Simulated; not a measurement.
Reactions of `[MgH][Cl]`.

Isolated molecules relaxed with PBE0-D4/def2-TZVP; ΔE leaves out vibrations. CCSD(T)/CBS is the MP2 limit (def2-TZVPP, def2-QZVPP) plus CCSD(T) − MP2 in def2-TZVPP, frozen cores. This one scheme is used for every species. Functionals use def2-TZVPP. For Br, Mg outer-core shells are correlated without core-valence functions, which leaves a few kJ/mol of doubt a bond. Scalar relativity is left out up to krypton. One conformer a species, not always the lowest. Close contacts that the SMILES don't draw, and that count in the energies: Cl···B 2.18 Å in `B[SiH](N)Cl`.

```csv
reaction,PBE0-D4 (eV),CCSD(T)/CBS(def2) (eV)
`[MgH][Cl]` + H₂S → `[MgH][SH]` + HCl,0.71,0.73
`[MgH][Cl]` + `C=C(F)SC` → `C[S][MgH]` + `C=C(F)Cl`,1.23,1.28
`[MgH][Cl]` + `C[S][Zn][Br]` → `[Cl][Mg][Br]` + `C[S][ZnH]`,-0.54,-0.50
`[MgH][Cl]` + dimethylamine → `C[N](C)[MgH]` + HCl,1.69,1.63
`[MgH][Cl]` + `C=C(N)S` → `[MgH][SH]` + `C=C(N)Cl`,0.83,0.87
`[MgH][Cl]` + `C[S][Zn][SH]` → `[SH][Mg][Cl]` + `C[S][ZnH]`,-0.32,-0.31
`[MgH][Cl]` + `CCOBCl` → `C[CH2][Mg][Cl]` + `OBCl`,-0.48,-0.56
`[MgH][Cl]` + `B[SiH](N)Cl` → `[Cl][Mg][Cl]` + `B[SiH2]N`,-0.69,-0.90
`[MgH][Cl]` + `C[N](C)[Mg][SH]` → `C[N](C)[MgH]` + `[SH][Mg][Cl]`,0.05,0.06
`[MgH][Cl]` + H₂ → `[MgH2]` + HCl,1.88,1.96
```

Largest T1 diagnostic: 0.014, for `C[S][ZnH]`.

Wall-clock times of runs on species here (2 to 12 atoms): PBE0-D4/def2-TZVPP single point (25 runs), 0.05 to 3.4 s each; PBE0-D4/def2-TZVP vibrational analysis (25 runs), 0.15 s to 2.7 min each. They ran on 2 to 4 threads of various AMD EPYC, Arm Neoverse and Intel Xeon processors (where recorded). Some hosts were shared with other jobs. The program was a development build.
